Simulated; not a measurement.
Two structures of CH8FNSi, singlet, reached by relaxing down either side of one saddle point (PBE0-D4/def2-TZVP). Energies are electronic, without zero-point energy. Computed with an electronic-structure code (basis: def2-TZVPP and def2-QZVPP); correlated methods freeze the cores. Extrapolation: Hartree–Fock as exp(−7.88 √X), correlation as X^−2.97. First:

```
12
angstrom
Si -1.6322 0.3657 0.1423
F -2.0059 -1.1454 0.5823
H -1.2092 0.5564 -1.2701
H -0.8640 1.1696 1.1290
H -3.0041 0.9677 0.1858
H 0.6506 -1.1118 1.0398
N 0.5029 -0.7277 0.1142
C 1.5822 0.1670 -0.2717
H 0.4243 -1.5123 -0.5218
H 1.6166 1.0052 0.4267
H 1.3706 0.5736 -1.2624
H 2.5684 -0.3079 -0.2939
```

Second:

Si1  (-1.286, 0.685, -0.428)
F2  (-0.230, -1.532, 2.158)
H3  (-1.144, 1.490, -1.675)
H4  (-1.264, 1.602, 0.735)
H5  (-2.542, -0.101, -0.485)
H6  (-0.175, -1.145, 1.281)
N7  (0.027, -0.454, -0.214)
C8  (1.391, 0.072, -0.161)
H9  (-0.031, -1.255, -0.831)
H10  (1.437, 0.874, 0.579)
H11  (1.736, 0.473, -1.121)
H12  (2.083, -0.708, 0.162)
(Å)

Task: Which bonds change from the first to the second?

Result: CH₅N ([CH3][NH2]) + SiH₃F ([F][SiH3]) → CH₇NSi ([CH3][NH][SiH3]) + HF; bonds formed: Si1–N7, F2–H6; bonds broken: Si1–F2, H6–N7.

Task: Give the saddle point's structure and its height above each. (To be estimated.)

Result: By the calculation: 121.1 kJ/mol above the first and 64.4 kJ/mol above the second (CCSD(T) at an estimated basis limit (MP2 extrapolated from triple and quadruple zeta, plus CCSD(T) − MP2 in triple zeta)).
Si1  (-1.289, 0.459, -0.076)
F2  (-1.092, -0.805, 1.708)
H3  (-1.134, 1.180, -1.390)
H4  (-1.157, 1.534, 0.926)
H5  (-2.546, -0.297, -0.228)
H6  (-0.160, -0.988, 0.895)
N7  (0.215, -0.609, -0.151)
C8  (1.507, 0.076, -0.202)
H9  (0.143, -1.317, -0.873)
H10  (1.586, 0.740, 0.659)
H11  (1.605, 0.672, -1.111)
H12  (2.323, -0.646, -0.156)
(Å)

No T1 diagnostic of these runs exceeds 0.012.

The step is the kind of exchange with an N–H group that builds nitride films in atomic layer and chemical vapour deposition.

Labels in which every atom is bracketed show which atoms are joined, not bond orders.

For scale, one of the runs: CCSD(T)/def2-TZVPP, 247 basis functions, launched by `dft run in.yaml --threads 4 --pin off --events-out ev --progress --plain --max-ram 9574MiB`. The run took 99 s on 4 CPU threads of an Arm Neoverse V2 (shared host), with 5.2 GiB of host memory at its peak.
